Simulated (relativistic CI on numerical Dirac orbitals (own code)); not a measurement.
Calculated levels, Ra¹⁶⁺

Computed by Dirac-Coulomb-Breit CI, KLI orbitals optimised for each configuration, QED by a radiative potential, unscaled Slater integrals (own radial code, finite nucleus).

CI space (outside the closed core [Kr] 4d10 4f14): 5s²5p⁶5d⁴, 5s²5p⁶5d³5f, 5s²5p⁵5d⁵, 5s²5p⁶5d³6s, 5s²5p⁶5d³5g, 5s²5p⁶5d³6p, 5s5p⁶5d⁵, 5s²5p⁵5d⁴5f, 5s²5p⁶5d²5f6s, 5s²5p⁶5d²6s6p, 5s²5p⁶5d³6d, 5s²5p⁵5d⁴5g, 5s5p⁶5d⁴5f, 5s²5p⁵5d⁴6s, 5s²5p⁶5d³7s, 5s²5p⁶5d³6f, 5s²5p⁶5d³7p, 5s²5p⁶5d³8s, 5s²5p⁶5d²5f², 5s²5p⁶5d5f³, 5s²5p⁶5d5f²6s, 5s²5p⁶5d5f²5g, 5s²5p⁶5d5f²6p, 5s²5p⁶5d²6s², 5s²5p⁶5d5f6s², 5s²5p⁶5d5g6s², 5s²5p⁶5d6s²6p, 5s²5p⁶5d²6p², 5s²5p⁶5d5f6p², 5s²5p⁶5d6s6p², 5s²5p⁶5d5g6p², 5s²5p⁶5d6p³, 5p⁶5d⁶, 5p⁵5d⁷. Double excitations out of closed p, d and f shells are left out; levels of such configurations are missing from the list, as are those of other unlisted configurations, and high levels can miss mixing partners. These lack a partner that the ground configuration has and come out too high: 5s²5p⁵5d⁴5f, 5s²5p⁶5d³6d, 5s²5p⁵5d⁴5g, 5s5p⁶5d⁴5f, 5s²5p⁵5d⁴6s.

The lowest level is 5s²5p⁶5d⁴ ³P0, with 54 % of that term; Hund's rules for 5s²5p⁶5d⁴ give ⁵D with J = 0, of which the calculation keeps J, while another term leads.

```csv
No.,Configuration,Term,J,E (cm⁻¹),%,Lifetime (s),jj configuration (%)
1,5s²5p⁶5d⁴,³P,0,0.0,54,,5d3/2^4 (94)
2,5s²5p⁶5d⁴,⁵D,1,40181.8,67,5.35e-04,5d3/2^3 5d5/2 (95)
3,5s²5p⁶5d⁴,⁵D,2,59219.7,60,5.03e-03,5d3/2^3 5d5/2 (74)
4,5s²5p⁶5d⁴,³F,4,61687.4,29,,5d3/2^3 5d5/2 (94)
5,5s²5p⁶5d⁴,⁵D,3,66302.1,37,1.14e-01,5d3/2^3 5d5/2 (79)
6,5s²5p⁶5d⁴,⁵D,0,97501.2,59,1.35e-04,5d3/2^2 5d5/2^2 (92)
7,5s²5p⁶5d⁴,⁵D,4,101498.4,41,4.98e-04,5d3/2^2 5d5/2^2 (92)
8,5s²5p⁶5d⁴,⁵D,2,102886.4,29,2.35e-04,5d3/2^2 5d5/2^2 (78)
9,5s²5p⁶5d⁴,³G,3,104641.5,44,4.43e-04,5d3/2^2 5d5/2^2 (79)
10,5s²5p⁶5d⁴,³H,5,112474.0,68,8.34e-04,5d3/2^2 5d5/2^2 (98)
11,5s²5p⁶5d⁴,³P,1,117150.3,49,3.07e-04,5d3/2^2 5d5/2^2 (89)
12,5s²5p⁶5d⁴,³H,6,118236.0,53,4.82e-01,5d3/2^2 5d5/2^2 (97)
13,5s²5p⁶5d⁴,³G,4,125458.9,59,1.75e-03,5d3/2^2 5d5/2^2 (95)
14,5s²5p⁶5d⁴,³F,3,125847.1,42,5.25e-04,5d3/2^2 5d5/2^2 (91)
15,5s²5p⁶5d⁴,³D,2,127292.3,36,1.32e-03,5d3/2^2 5d5/2^2 (92)
16,5s²5p⁶5d⁴,³F,2,148698.6,42,1.93e-04,5d3/2^2 5d5/2^2 (87)
17,5s²5p⁶5d⁴,³F,4,149419.4,52,3.38e-04,5d3/2^2 5d5/2^2 (56)
18,5s²5p⁶5d⁴,³F,3,162767.3,46,1.42e-04,5d3/2 5d5/2^3 (91)
19,5s²5p⁶5d⁴,¹G,4,165879.7,36,2.11e-04,5d3/2 5d5/2^3 (55)
20,5s²5p⁶5d⁴,³P,2,170556.4,48,1.28e-03,5d3/2^2 5d5/2^2 (77)
21,5s²5p⁶5d⁴,³D,1,171131.1,61,1.05e-04,5d3/2 5d5/2^3 (92)
22,5s²5p⁶5d⁴,³G,5,171289.2,68,3.06e-04,5d3/2 5d5/2^3 (98)
23,5s²5p⁶5d⁴,¹I,6,173747.4,53,3.33e-04,5d3/2 5d5/2^3 (97)
24,5s²5p⁶5d⁴,³P,0,182978.8,54,2.20e-04,5d3/2 5d5/2^3 (69)
25,5s²5p⁶5d⁴,³F,2,186863.5,55,1.51e-04,5d3/2 5d5/2^3 (78)
26,5s²5p⁶5d⁴,¹F,3,188872.3,40,2.14e-04,5d3/2 5d5/2^3 (94)
27,5s²5p⁶5d⁴,¹S,0,210403.2,60,3.41e-04,5d3/2^2 5d5/2^2 (57)
28,5s²5p⁶5d⁴,³F,3,211306.8,68,2.57e-04,5d3/2 5d5/2^3 (98)
29,5s²5p⁶5d⁴,³P,1,211604.7,92,1.57e-04,5d3/2 5d5/2^3 (95)
30,5s²5p⁶5d⁴,¹G,4,215305.0,74,1.63e-04,5d3/2 5d5/2^3 (89)
```

Energies count from the lowest computed level; lifetimes are radiative, by E1, M1, E2, M2, E3 decay to levels of this space only; some are left blank where a channel outside the calculation adds to the decay or the decay crosses a small, uncertain gap. Filled j subshells are mostly left out of the jj labels.

The mean weight of the leading LS term, summed over parents, in these 30 levels is 53 %, and that of the leading jj configuration (from the same eigenvectors) 86 %, so jj coupling describes them better and the LS labels are nominal.

At this charge energies of transitions that change n are usually good to better than 1 %, and those within a shell (Δn = 0) to a few per cent. Terms inside the open d or f shell come out 10 to 20 % too wide with unscaled integrals.

LS names give the leading component of a level, which can be under half, so a name can repeat, a term be missing and a line seem to break the LS rules.

Run time: the run behind this needed 27 s (wall time) on one thread of Intel Xeon Platinum 8259CL (Skylake/Cascade Lake). The host was shared with other jobs.
